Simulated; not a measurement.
Fr51+, configuration [Kr].

Method: scalar-relativistic Kohn-Sham, LDA (Slater exchange, Perdew-Wang correlation), spin-polarised, spherical densities, finite nucleus; Fermi nuclear charge, rms radius 5.6951 fm; computed with a radial shooting solver on a logarithmic mesh with Libxc functionals.

Energy parts (hartree):
| part | energy |
|---|---|
| total | -22321.1870 |
| kinetic | 25948.1831 |
| electron-nucleus | -52210.8289 |
| Hartree | 4247.2277 |
| exchange-correlation | -305.7689 |

Orbitals (lengths in bohr, moments of r in powers of bohr; <r^-3> diverges for s and p1/2; r(max) is where P^2 peaks):
orbital	occ.	eigenvalue (hartree)	<r^-3>	<r^2>	r(max)	<r>
1s	2	-3819.867	-	0.0003060	0.008963	0.01481
2s	2	-780.1336	-	0.004596	0.05255	0.06220
2p	6	-675.4592	37620	0.003996	0.04425	0.05713
3s	2	-263.3751	-	0.02873	0.1474	0.1585
3p	6	-233.6476	9251	0.02991	0.1484	0.1607
3d	10	-206.5045	1084	0.02450	0.1205	0.1451
4s	2	-124.3193	-	0.1131	0.3128	0.3171
4p	6	-113.2678	3134	0.1228	0.3255	0.3293

The highest occupied level is 4p at -3082.2 eV. The density falls to 0.001 e/bohr^3 at r = 0.86 bohr. The electron density at the nucleus is 4.444e+06 e/bohr^3 (large components only). For comparison, the ionisation energy in NIST's Atomic Spectra Database is 3049 eV (theoretical). In exact Kohn-Sham theory the highest level is minus the ionisation energy, but local and semilocal functionals leave it too shallow, through self-interaction and a potential that decays too fast; potentials with the right tail come closer.

Beside tabulated values, note that scalar-relativistic runs lack spin-orbit coupling.

Run time: the calculation behind this took 0.14 s (wall time) on one thread (processor not recorded).
